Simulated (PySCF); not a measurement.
Spectra and structures to be paired. Level of theory: TDDFT PBE0/def2-SVPD, vertical, gas phase, core orbitals frozen in the response (PySCF 2.14.0, density-fitted response routines). Geometries: GFN2-xTB; one conformer of each isolated species. Triplets are in the Tamm–Dancoff approximation.

A. `C=Cc1ccc(F)cc1`
B. `C=N[Si@H](CC=C)Cl`
C. `COc1ccc[n+]([S-])n1`
D. `[H]/N=C/C(=C/C)[SiH2]Cl`
E. `F/C=C/C(=O)[SiH2]C[SiH3]`

Lowest singlet levels (six at most, fewer where fewer were computed) with oscillator strengths:

1. 430 nm (f 0.001); 229 nm (f 0.236); 215 nm (f 0.014); 202 nm (f 0.006); 201 nm (f 0.008); 194 nm (f 0.023); T1 2.33 eV
2. 316 nm (f 0.000); 240 nm (f 0.011); 205 nm (f 0.035); 192 nm (f 0.268); 187 nm (f 0.015); 181 nm (f 0.011); T1 3.30 eV
3. 269 nm (f 0.000); 215 nm (f 0.023); 210 nm (f 0.369); 201 nm (f 0.112); 195 nm (f 0.003); 189 nm (f 0.032); T1 3.45 eV
4. 257 nm (f 0.114); 242 nm (f 0.277); 204 nm (f 0.225); 192 nm (f 0.005); 188 nm (f 0.138); 185 nm (f 0.254); T1 3.16 eV
5. 511 nm (f 0.000); 364 nm (f 0.280); 317 nm (f 0.039); 308 nm (f 0.000); 256 nm (f 0.002); 245 nm (f 0.027); T1 1.65 eV

Question: Which spectrum belongs to which structure?

Answer: 1 = E, 2 = B, 3 = D, 4 = A, 5 = C.
- A: S1 at 4.82 eV, HOMO→LUMO (48%), HOMO→LUMO+1 (37%), HOMO-1→LUMO (11%); Löwdin shares by element: HOMO carbon 62% or more (atoms not listed hold the other 38%); LUMO carbon 58% or more (atoms not listed hold the other 42%); HOMO -6.65 and LUMO -1.20 eV; point group Cs.
- B: S1 at 3.93 eV, HOMO→LUMO (80%), HOMO-1→LUMO (19%); Löwdin shares by element: HOMO nitrogen 46%, carbon 19% or more, silicon 9% (atoms not listed hold the other 25%); LUMO carbon 41% or more, nitrogen 32%, hydrogen 6% or more, silicon 6%; HOMO -7.27 and LUMO -1.27 eV.
- C: S1 at 2.43 eV, HOMO-1→LUMO (99%); Löwdin shares by element: HOMO sulfur 57%, carbon 20% or more, nitrogen 11% or more; LUMO nitrogen 34%, sulfur 20%, carbon 17% or more (atoms not listed hold the other 29%); HOMO -6.01 and LUMO -2.36 eV; point group Cs, 2 of its 6 listed states under f = 0.0005.
- D: S1 at 4.61 eV, HOMO-1→LUMO (94%); Löwdin shares by element: HOMO carbon 61% or more, nitrogen 20% (atoms not listed hold the other 19%); LUMO carbon 58% or more, nitrogen 21% (atoms not listed hold the other 20%); HOMO -7.61 and LUMO -1.40 eV.
- E: S1 at 2.89 eV, HOMO→LUMO (98%); Löwdin shares by element: HOMO oxygen 53%, carbon 26% or more, silicon 12% or more; LUMO carbon 59% or more, oxygen 21% (atoms not listed hold the other 20%); HOMO -7.03 and LUMO -2.25 eV.

Timing: 5 timed runs behind this (TDDFT PBE0/def2-SVPD; inputs of 15 to 17 atoms) took 59 s to 2.4 min of wall time each (median 70 s), on one thread of various Arm Neoverse and Intel Xeon processors (where recorded). Some hosts were shared with other jobs.
